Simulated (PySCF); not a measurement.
Estimate the missing entries of this data sheet.

Compound: Pt(CS)4, C₄PtS₄ (singlet state).
Geometry (PBE0-D3(BJ)/def2-SVP, Å), atoms numbered from 1 in this order:
```
atom  x, y, z in Å
Pt1    0.0111   -0.0081    0.0002
C2    -0.0041   -0.0130    1.9364
S3    -0.0150   -0.0160    3.4810
C4     1.8380   -0.0213   -0.6388
S5     3.2952   -0.0322   -1.1500
C6    -0.8831    1.5858   -0.6395
S7    -1.5931    2.8587   -1.1505
C8    -0.8995   -1.5824   -0.6641
S9    -1.6167   -2.8409   -1.2004
```

```json
{"property": "point group", "level": "PBE0-D3(BJ)/def2-SVP", "value": "Td"}
{"property": "rotational constants A, B, C", "level": "PBE0-D3(BJ)/def2-SVP", "value": "0.441, 0.438, 0.436 GHz"}
{"property": "dipole moment", "level": "wB97X-D/def2-SVPD", "value": "0.00 D by symmetry (numerical residue 0.02 D)"}
{"property": "HOMO energy", "level": "wB97X-D/def2-SVPD", "value": "-8.34 eV"}
{"property": "LUMO energy", "level": "wB97X-D/def2-SVPD", "value": "-0.81 eV"}
{"property": "lowest singlet excitation", "level": "TDDFT wB97X-D/def2-SVPD", "value": "3.18 eV (390 nm, f = 0.000)"}
{"property": "strongest line among the 10 lowest singlet transitions", "level": "TDDFT wB97X-D/def2-SVPD", "value": "S7/S8/S9 at 3.64 eV (341 nm, f = 0.088 summed over these states)"}
{"property": "lowest triplet excitation (Tamm–Dancoff)", "level": "TDA wB97X-D/def2-SVPD", "value": "3.00 eV"}
{"property": "static isotropic polarisability", "level": "wB97X-D/def2-SVPD", "value": "?"}
{"property": "vertical ionisation energy", "level": "ΔSCF wB97X-D/def2-SVPD", "value": "8.08 eV"}
{"property": "vertical electron affinity", "level": "ΔSCF wB97X-D/def2-SVPD", "value": "?"}
{"property": "13C chemical shifts (computed TMS as zero) by class", "level": "GIAO KT2/pcSseg-1 (def2-TZVP on Pt)", "value": "?"}
```

Gas-phase values; electronic properties from PySCF, density fitting. Geometry: PBE0-D3(BJ)/def2-SVP; no solvent, vibrations or thermal averaging. Atoms past krypton carry effective core potentials; spin–orbit coupling is left out. Atoms bound to Pt lack the heavy atom's spin–orbit term in their shielding, so their NMR values are less reliable.

**Question.** Give the vertical electron affinity.

**Answer.** 0.91 eV.

**Question.** Give the 13C chemical shifts (computed TMS as zero) by class.

**Answer.** 301.7 (C2/C4/C6/C8) ppm.

**Question.** What is the static isotropic polarisability?

**Answer.** 211.1 au.

The rotational constants are those of a spherical top; the small spread among constants that symmetry makes equal is optimisation noise. The 10 singlets span 3.18 to 3.77 eV, and their oscillator strengths add up to 0.09. With B = h/(8π²I), that is 505.379 GHz u Å² over I, the principal moments of inertia are 1145.8, 1153.9 and 1158.7 u Å² (most abundant isotopes).

Wall times with 9 atoms in the input: KT2/pcSseg-1 Pt:def2-TZVP NMR shielding, 1.9 min; PBE0-D3(BJ)/def2-SVP geometry optimisation, 8.3 min; TDDFT wB97X-D/def2-SVPD, 23 min. They ran on one thread of Intel Xeon at 2.5 GHz. This isn't a like-for-like benchmark. The hosts were shared with other jobs.
